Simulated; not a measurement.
An input meant for [Eu(H2O)6]3+ (EuO₆H₁₂³⁺) (charge 3, septet; atoms displaced at random, 0.15 Å in each coordinate).

```yaml
crystal:
  periodic: [false, false, false]
  atoms:
    - {symbol: Eu, position_ang: [-0.023044, -0.055316, -0.138335]}
    - {symbol: O, position_ang: [0.006857, 0.151473, 2.125316]}
    - {symbol: H, position_ang: [-0.011680, 0.863333, 3.118187]}
    - {symbol: H, position_ang: [0.188743, -0.640235, 3.012018]}
    - {symbol: O, position_ang: [-0.520589, 0.082024, -2.409903]}
    - {symbol: H, position_ang: [-0.172964, 0.667769, -2.964476]}
    - {symbol: H, position_ang: [0.080188, -0.776232, -3.000700]}
    - {symbol: O, position_ang: [2.191278, 0.511262, -0.221057]}
    - {symbol: H, position_ang: [2.737243, 0.364898, 0.576935]}
    - {symbol: H, position_ang: [2.946152, 0.211967, -0.940160]}
    - {symbol: O, position_ang: [-2.109948, -0.174782, 0.101032]}
    - {symbol: H, position_ang: [-3.037445, -0.369795, 0.961548]}
    - {symbol: H, position_ang: [-3.138065, -0.750944, -0.585317]}
    - {symbol: O, position_ang: [-0.238203, 2.367631, -0.181369]}
    - {symbol: H, position_ang: [-1.198548, 2.821959, -0.162070]}
    - {symbol: H, position_ang: [0.642858, 2.721256, -0.167272]}
    - {symbol: O, position_ang: [0.349062, -2.124027, 0.249309]}
    - {symbol: H, position_ang: [-0.690618, -3.076587, 0.066503]}
    - {symbol: H, position_ang: [1.042110, -2.892505, 0.217665]}
basis:
  gaussian: {orbitals: def2-TZVP}
total_charge: 3
magnetization: {spin_polarized: true, initial_magnetization: 6}
hamiltonian: {xc: {name: HF}}
correlation: {method: mp2, frozen_orbitals: {Eu: 0}}
scf: {lower_state_search: off}
output: {forces: true}
```

```sh
$ dft run in.yaml --threads 4 --pin off --events-out ev --progress --plain --max-ram 6963MiB
```

Shortened log:

```
Functional definition: HF
basis functions trapped inside cores are left out: 1
Error: "frozen_orbitals" has no count for O
```

In this input frozen orbitals are typed for one element alone, and the program wants a count for each (the count typed has to fit that element's core, too). The program refused the input.

Run time: the run behind this (19 atoms in its input) lasted 0.1 s of wall time on 4 threads of Arm Neoverse V2. The host was shared with other jobs. The program was a development build.
